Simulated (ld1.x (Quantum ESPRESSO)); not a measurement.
Results of a calculation; reference values are marked as such.
# Pseudopotentials across the periodic table

Generated with ld1.x 7.5 (TM, RRKJ, ultrasoft, PAW), atompaw 4.2 or ONCVPSP 4.0.1. The cutoff is in Ry: for ld1.x and atompaw files where the sum of valence levels is converged to 10 mRy in a Bessel basis, for ONCV files where the hardest occupied wave has 1 mHa per electron of residual kinetic energy. The error is the largest all-electron minus pseudo excitation energy over each file’s own four to seven test configurations (ionisations up to +4, promotions, holes and added fractions of an electron), all of which were solved. The labels leave out finer settings (local radius, basis sizes, second energies), which also bear on the numbers. Spin-polarised tests are not counted. The rows are a selection from randomly drawn settings: files with unsolved tests, undetermined cutoffs or missed reference levels are left out.

A true bound ghost makes a file unfit for plane-wave use even where its test errors are small: the radial tests pick states by their node count and pass the ghost by.

```tsv
element	potential	cutoff (Ry)	largest error (meV)	bound ghosts
Ge	TM semilocal, PBE, scalar-relativistic, rc 1.55/2.30/2.45 (spd), local s, core correction yes, reference 4s2 4p1	30	-199	none
Sr	TM, PW91, fully relativistic, rc 3.00/2.60/2.75 (spd), local s, core correction no, reference 4p6 4d0 5s0 5p0	18	-663	none
At	ultrasoft, PBE, non-relativistic, rc 2.20/1.95/2.05 (spd), local smoothed, core correction no, reference 6s2 6p5	25	-125	s, p, d
```

Fill in the row for Ce: TM, PBEsol, scalar-relativistic, rc 2.85/2.30/2.50/1.70 (spdf), local d, core correction yes, reference 4f1 5p6 5d1 6s2 6p0.

cutoff 110 Ry, largest error -190 meV, bound ghosts: s.

Fill in the row for N: RRKJ, PBE, scalar-relativistic, rc 0.75/1.26/1.35 (spd), local d, core correction yes, reference 2s2 2p3.

cutoff 80 Ry, largest error +696 meV, bound ghosts: none.

Fill in the row for Fr: RRKJ, LDA (PZ), scalar-relativistic, rc 2.80/3.25/3.60 (spd), local d, core correction no, reference 6s2 6p6 6d0 7s0 7p0.

cutoff 18 Ry, largest error +596 meV, bound ghosts: none.

Run times: 6 timed runs behind this needed 0.98 to 4.3 s of wall time each (median 2.5 s), on one thread (processor not recorded).
